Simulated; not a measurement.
PBE exchange is replaced step by step with exact exchange (0 % is PBE, 25 % PBE0; no dispersion term), basis def2-SVP. System: TiCp2(CN)2 (C₁₂H₁₀N₂Ti). The state is a singlet with charge 0. Geometry: PBE-D4/def2-SVP.

Geometry of the singlet:

```xyz
25

Ti   -0.1687   -0.0587    0.2502
C    -0.4602    0.5318   -2.0145
C    -1.5991    1.0164   -1.3183
C    -2.3097   -0.1082   -0.7966
C    -1.6154   -1.2879   -1.1825
C    -0.4553   -0.8959   -1.9147
H     0.2840    1.1442   -2.5368
H    -1.8718    2.0680   -1.1694
H    -3.2116   -0.0638   -0.1753
H    -1.9091   -2.3149   -0.9420
H     0.2894   -1.5748   -2.3474
C     2.0948   -0.0001   -0.4015
C     2.0198   -0.8705    0.7180
C     1.6020   -0.1023    1.8475
C     1.4344    1.2466    1.4280
C     1.7138    1.3104    0.0310
H     2.3947   -0.2822   -1.4176
H     2.2096   -1.9504    0.7162
H     1.4064   -0.4945    2.8523
H     1.1239    2.0832    2.0624
H     1.6724    2.2131   -0.5903
C    -1.2754    1.1838    1.5248
N    -1.9229    1.8695    2.2358
C    -0.6062   -1.8369    1.2696
N    -0.8399   -2.8261    1.8712
```

| exact exchange (%) | HOMO (eV) | LUMO (eV) | gap (eV) |
| --- | --- | --- | --- |
| 0 | -6.51 | -4.19 | 2.32 |
| 5 | -6.72 | -4.01 | 2.71 |
| 10 | -6.94 | -3.83 | 3.11 |
| 15 | -7.16 | -3.65 | 3.51 |
| 25 | -7.60 | -3.27 | 4.33 |
| 35 | -8.03 | -2.89 | 5.14 |

**Question.** Fit a straight line to the column «gap (eV)» against the share of exact exchange and predict its value at 50 %.

**Answer.** With x = exact exchange (%) and y = gap (eV): mean x = 15, mean y = 3.52; Σ(x − x̄)(y − ȳ) = 68.65, Σ(x − x̄)² = 850; slope b = 0.08076, intercept a = ȳ − b·x̄ = 2.309. The residuals of the fitted rows reach 0.01. At x = 50 the line gives 2.309 + (0.08076 × 50) = 6.35; the run gave 6.37, 0.02 more than the line.

Run times: 7 timed runs behind this (inputs of 25 atoms) took 3.1 to 5.5 s of wall time each (median 4.5 s), on one NVIDIA H100 GPU, with 2 threads of AMD EPYC 7R13. Of these: PBE-D4/def2-SVP single point, 4.5 s. Launch command: `dft run in.yaml --threads 2 --pin off --events-out ev --progress --plain --max-ram 32768MiB --backend cuda --devices 0, --max-vram 18GiB`. The hosts and some GPUs were shared, and the program was a development build.
